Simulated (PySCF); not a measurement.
C₃H₇BO₂, SMILES CB1OC[C@H]1O.

Geometry optimised at B3LYP-D3(BJ)/def2-SVP. The structure was generated by enumeration; whether it is a known compound was not checked. One conformer was computed; it need not be the lowest.

All values below come from TDA-LC-ωPBE/def2-SVPD (PySCF 2.14.0).

Vertical excitations. The molecule is in vacuum.

Computed lowest excited states:
```csv
state,energy (eV),λ (nm),f,main pairs
S1,6.45,192,0.001,"HOMO→LUMO+1 28 %, HOMO→LUMO 27 %, HOMO→LUMO+2 14 %, HOMO→LUMO+3 9 %"
S2,6.99,177,0.005,"HOMO−1→LUMO 37 %, HOMO−1→LUMO+1 27 %, HOMO→LUMO 15 %, HOMO→LUMO+1 6 %"
S3,7.94,156,0.004,"HOMO→LUMO+3 27 %, HOMO→LUMO+2 18 %, HOMO→LUMO 17 %, HOMO−1→LUMO+2 8 %"
S4,8.18,152,0.003,"HOMO−1→LUMO 24 %, HOMO→LUMO 20 %, HOMO−1→LUMO+3 15 %, HOMO−1→LUMO+2 11 %"
S5,8.39,148,0.011,"HOMO→LUMO+1 33 %, HOMO→LUMO+3 10 %, HOMO→LUMO+10 8 %, HOMO→LUMO 7 %"
S6,8.70,142,0.036,"HOMO−1→LUMO 17 %, HOMO−1→LUMO+1 16 %, HOMO−2→LUMO+1 12 %, HOMO−2→LUMO 12 %"
S7,8.77,141,0.051,"HOMO−1→LUMO+1 26 %, HOMO−2→LUMO+1 19 %, HOMO−2→LUMO 11 %, HOMO−1→LUMO+3 7 %"
S8,9.10,136,0.030,"HOMO→LUMO+2 25 %, HOMO−2→LUMO+1 17 %, HOMO−2→LUMO 12 %, HOMO→LUMO+3 8 %"
S9,9.19,135,0.002,"HOMO−2→LUMO+1 15 %, HOMO−2→LUMO 11 %, HOMO−3→LUMO+1 9 %, HOMO→LUMO+2 9 %"
S10,9.22,134,0.094,"HOMO→LUMO+3 24 %, HOMO→LUMO+4 21 %, HOMO−3→LUMO+1 7 %, HOMO→LUMO+2 7 %"
T1,5.82,213,0,"HOMO→LUMO+1 23 %, HOMO→LUMO 20 %, HOMO→LUMO+2 14 %, HOMO→LUMO+3 9 %"
T2,6.58,188,0,"HOMO−1→LUMO 32 %, HOMO−1→LUMO+1 23 %, HOMO→LUMO 19 %, HOMO→LUMO+1 10 %"
T3,7.00,177,0,"HOMO−2→LUMO+1 27 %, HOMO−2→LUMO+2 23 %, HOMO−2→LUMO+3 20 %, HOMO−2→LUMO 18 %"
T4,7.60,163,0,"HOMO→LUMO+3 22 %, HOMO→LUMO+2 16 %, HOMO→LUMO 9 %, HOMO−3→LUMO+1 8 %"
```
Triplets are in the Tamm–Dancoff approximation.
